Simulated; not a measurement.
Method: B3LYP/cc-pVTZ // B3LYP-D3(BJ)/def2-TZVP run with an electronic-structure code.

Input:
```yaml
crystal:
  periodic: [false, false, false]
  atoms:
    - { symbol: C, position_ang: [1.476572, 0.322494, -0.264009] }
    - { symbol: N, position_ang: [0.249509, 0.529921, -0.456635] }
    - { symbol: C, position_ang: [-0.706799, -0.135569, 0.405195] }
    - { symbol: O, position_ang: [-1.699935, -0.771245, -0.363404] }
    - { symbol: H, position_ang: [2.210066, 0.820263, -0.895006] }
    - { symbol: H, position_ang: [1.860043, -0.345118, 0.51774] }
    - { symbol: H, position_ang: [-0.252777, -0.916204, 1.026814] }
    - { symbol: H, position_ang: [-1.139071, 0.633866, 1.058285] }
    - { symbol: H, position_ang: [-1.997606, -0.138408, -1.028983] }
basis:
  gaussian: { orbitals: cc-pVTZ }
hamiltonian:
  xc: b3lyp
```

Output:

```
Functional definition: B3LYP
970 factors; their error is unknown
mean field evaluation 1: about -5686.9477 eV, gradient 6.0e1 eV
mean field evaluation 2: about -5679.9468 eV, gradient 8.4e1 eV
mean field evaluation 4: about -5693.7167 eV, gradient 5.5e0 eV
mean field evaluation 8: about -5693.7594 eV, gradient 3.8e-1 eV
mean field -5693.75957037 eV, -209.2418048423 hartree, gradient 5.7e-5 eV, S^2 0.000000; 0 other end points of the search recorded, 0 dependent functions left out
reference -5693.75980740 eV, -209.2418135531 hartree; 16, 16 occupied and 174, 174 virtual orbitals, 970 factors
Total energy: -5693.75980740 eV, -209.2418135531 hartree
```
